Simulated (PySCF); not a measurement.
```xyz
21

Ca    -0.0019    -0.0057     0.0000
C      0.0049     1.2090     2.3455
C     -1.1455     0.3744     2.3504
C     -0.7073    -0.9776     2.3525
C      0.7140    -0.9787     2.3489
C      1.1541     0.3727     2.3446
H      0.0058     2.2994     2.3788
H     -2.1822     0.7122     2.3882
H     -1.3488    -1.8592     2.3925
H      1.3544    -1.8611     2.3856
H      2.1915     0.7091     2.3771
C     -0.0019     1.2095    -2.3452
C      1.1466     0.3723    -2.3484
C      0.7052    -0.9787    -2.3515
C     -0.7161    -0.9764    -2.3503
C     -1.1531     0.3760    -2.3464
H     -0.0002     2.3000    -2.3783
H      2.1841     0.7076    -2.3844
H      1.3446    -1.8618    -2.3906
H     -1.3585    -1.8575    -2.3883
H     -2.1896     0.7147    -2.3807
```

Charge 0, multiplicity 1.

Q: Give the Mulliken and meta-Löwdin atomic charges from ωB97X-D3(BJ)/def2-TZVP // B3LYP-D3(BJ)/def2-SVP (PySCF).

A: 
```csv
atom,Mulliken (e),meta-Löwdin (e)
Ca1,1.18,1.61
C2,-0.24,-0.28
C3,-0.24,-0.28
C4,-0.24,-0.28
C5,-0.24,-0.28
C6,-0.24,-0.28
H7,0.12,0.11
H8,0.12,0.11
H9,0.12,0.11
H10,0.12,0.11
H11,0.12,0.11
C12,-0.24,-0.28
C13,-0.24,-0.28
C14,-0.24,-0.28
C15,-0.24,-0.28
C16,-0.24,-0.28
H17,0.12,0.11
H18,0.12,0.11
H19,0.12,0.11
H20,0.12,0.11
H21,0.12,0.11
```
